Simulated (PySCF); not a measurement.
Caution: the highest occupied level lies above zero: the isolated polyanion is unbound against loss of an electron, or held by its Coulomb barrier alone, so the level follows the basis. Caution: the restricted solution is unstable towards spin-unrestricted or complex orbitals, so a lower solution exists and this singlet may not be the ground state.  The multiplicity was assumed; other spin states weren't computed. def2 core potentials replace the inner electrons of Re. The geometry has D4h symmetry (within 0.05 Å) and had no frequency check at the DFT level, so a distortion to lower symmetry isn't ruled out.

**[Re2Cl8]2-, eclipsed (charge -2, multiplicity 1)**

Level of theory: TPSSh-D3(BJ)/def2-SVPD // PBE-D3(BJ)/def2-SVP run with PySCF.

```yaml
HOMO: 1.08 eV
total_energy: -3837.7473 Ha
cost: around 30 core-minutes (rough)
```

Bond lengths (Å): Re1–Re2 2.217, Re1–Cl3 2.374, Re1–Cl4 2.374, Re1–Cl5 2.374, Re1–Cl6 2.374, Re2–Cl7 2.374, Re2–Cl8 2.374, Re2–Cl9 2.374, Re2–Cl10 2.374. Bond angles (°): Re2–Re1–Cl3 104.0, Re2–Re1–Cl4 104.0, Re2–Re1–Cl5 104.0, Re2–Re1–Cl6 104.0, Cl3–Re1–Cl4 86.7, Cl3–Re1–Cl5 152.0, Cl3–Re1–Cl6 86.6, Cl4–Re1–Cl5 86.6, Cl4–Re1–Cl6 152.0, Cl5–Re1–Cl6 86.7, Re1–Re2–Cl7 104.0, Re1–Re2–Cl8 104.0, Re1–Re2–Cl9 104.0, Re1–Re2–Cl10 104.0, Cl7–Re2–Cl8 86.6, Cl7–Re2–Cl9 152.0, Cl7–Re2–Cl10 86.7, Cl8–Re2–Cl9 86.7, Cl8–Re2–Cl10 152.0, Cl9–Re2–Cl10 86.6.
Charge -2, spin multiplicity 1.
